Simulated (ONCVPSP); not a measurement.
**Which change was made? (At, ONCV)**

```
Element                 : At
Generator               : ONCVPSP 4.0.1
Type                    : optimised norm-conserving Vanderbilt (ONCV)
Functional              : PBE
Relativity              : scalar-relativistic
Frozen core             : [Xe] 4f14 5d10
Valence charge          : 7
Reference configuration : 6s2 6p4.5 (charge +0.5)
Partial waves           : 6s: rc 1.80 bohr, ncon 3, nbas 6, qcut 3.3 1/bohr, 2 projectors, debl 0.7 Ha; 6p: rc 2.35 bohr, ncon 3, nbas 6, qcut 3.7 1/bohr, 3 projectors, debl 2.3 Ha; d scattering state at 0.44 Ha: rc 2.35 bohr, ncon 5, nbas 8, qcut 3.9 1/bohr, 2 projectors, debl 0.4 Ha
Local potential         : polynomial inside 1.65 bohr (lpopt 5, dvloc0 0 Ha)
Core correction         : none
```

In the s channel the program set the typed energies aside and used -0.863, 0.250 Ha.

Cutoffs, loose and tight: the cutoffs (Ha) at which the residual kinetic energy of the hardest occupied pseudo-wave falls to 1 and 0.1 mHa per electron. They do not see the model core or the augmentation charge, which bear on the density cutoff. Test errors are all-electron minus pseudo excitation energies from the reference, over the configurations 6s2 6p5; 6s2 6p4; 6s2 6p3; 6s1 6p6; variants that change the core or the reference have their own tests.

The base gives: outcome: generated, projector energies reset by the program; cutoff, loose: 24 Ha; cutoff, tight: 40 Ha; bound ghosts: d, s; GHOST(+) flags above zero: p, d; largest test error (meV): -29.

**Question.** After one change the result is: outcome: generated; cutoff, loose: 29 Ha; cutoff, tight: 35 Ha; bound ghosts: none; GHOST(+) flags above zero: s; largest test error (meV): -17. Which change was it?
A. core [Kr] 4d10 4f14, valence charge 25; reference 5s2 5p6 5d10 6s2 6p4.5; waves now 5s+6s: rc 1.45 bohr, ncon 4, nbas 9, qcut 8 1/bohr, 2 projectors; 5p+6p: rc 1.50 bohr, ncon 4, nbas 8, qcut 9.6 1/bohr, 2 projectors; 5d: rc 1.25 bohr, ncon 4, nbas 7, qcut 8.8 1/bohr, 3 projectors, debl 2.9 Ha; f scattering state at 0.07 Ha: rc 1.60 bohr, ncon 4, nbas 8, qcut 6.9 1/bohr, 1 projector; local potential polynomial inside 0.95 bohr (lpopt 5, dvloc0 0 Ha)
B. reference 6s2 6p4
C. fully relativistic

**Answer.** A. The others give: reference 6s2 6p4 → outcome: generated, projector energies reset by the program; cutoff, loose: 24 Ha; cutoff, tight: 40 Ha; bound ghosts: d, s; GHOST(+) flags above zero: p, d; largest test error (meV): -60 | fully relativistic → outcome: generated, projector energies reset by the program; cutoff, loose: 24 Ha; cutoff, tight: 40 Ha; bound ghosts: d5/2, d3/2, s; GHOST(+) flags above zero: p3/2, d5/2, p1/2, d3/2; largest test error (meV): -17.

Run times: 4 timed runs behind this took 6.3 to 9.4 s of wall time each, on one thread (processor not recorded).
